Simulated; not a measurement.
Rf I, 104 electrons, occupied as [Rn] 5f14 6d1 7s2 6f1 (not the ground configuration). Calculated with a radial shooting solver on a logarithmic mesh with Libxc functionals: Dirac Kohn-Sham, PBE, spin-unpolarised, spherical densities, point nucleus; open shells fill j = l - 1/2 first.

Spin-orbit splittings of the eigenvalues, e(l+1/2) - e(l-1/2), with zeta = 2 splitting/(2l+1) and mean radii in bohr:

| shell | occ. | splitting (eV) | zeta (eV) | <r> j=l-1/2 | <r> j=l+1/2 |
|---|---|---|---|---|---|
| 2p | 6 | 7211 | 4807 | 0.03659 | 0.04864 |
| 3p | 6 | 1714 | 1143 | 0.1129 | 0.1344 |
| 3d | 10 | 317.4 | 126.9 | 0.1151 | 0.1211 |
| 4p | 6 | 473.5 | 315.7 | 0.2574 | 0.2977 |
| 4d | 10 | 81.64 | 32.66 | 0.2904 | 0.3016 |
| 4f | 14 | 23.20 | 6.628 | 0.2827 | 0.2880 |
| 5p | 6 | 126.8 | 84.56 | 0.5389 | 0.6224 |
| 5d | 10 | 18.45 | 7.382 | 0.6733 | 0.7009 |
| 5f | 14 | 2.982 | 0.8521 | 0.9284 | 0.9583 |
| 6p | 6 | 20.56 | 13.71 | 1.259 | 1.533 |
| 6d | 1 | 1.093 | 0.4372 | 2.367 | 2.549 |
| 6f | 1 | 0.0001038 | 0.00002965 | 16.94 | 16.95 |

Run time: the run behind this took 0.31 s of wall time on one thread (processor not recorded).
